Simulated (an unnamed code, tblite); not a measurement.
Cost and result up the ladder for InCl2Me (CH₃Cl₂In) (7 atoms). The state is a singlet with charge 0. Geometry: r2SCAN-D4/def2-SVP.

Cartesian coordinates in Å:
```
In -0.368 0.029 -0.926
Cl -0.849 -1.874 -2.222
Cl -0.888 2.007 -2.088
C 0.434 -0.031 1.060
H -0.405 -0.156 1.760
H 0.957 0.911 1.270
H 1.119 -0.885 1.147
```

The unnamed code on 4 threads of Arm Neoverse V2 on a shared host; xTB runs through tblite. Times are rough, summed over both states, and most runs start from the orbitals of an earlier one. PBE0-D4/def2-TZVP serves as the yardstick here, not as an exact answer. The other state is a doublet.

In the def2 sets In takes a core potential; there is no spin–orbit coupling. The xTB rows come from tblite.

Raw xTB energies of ions are shifted by several eV.

| level | functions | wall time | vertical IE (eV) | difference from PBE0-D4/def2-TZVP (eV) |
| --- | --- | --- | --- | --- |
| GFN1-xTB | 37 | – | 14.38 | 3.94 |
| GFN2-xTB | 34 | – | 14.20 | 3.77 |
| PBE-D4/def2-TZVP (with forces) | 173 | 4 s | 10.00 | -0.43 |
| PBE0-D4/def2-TZVP | 173 | 5.7 s | 10.43 | 0.00 |
| r2SCAN-D4/def2-TZVP | 173 | 8.8 s | 10.20 | -0.23 |
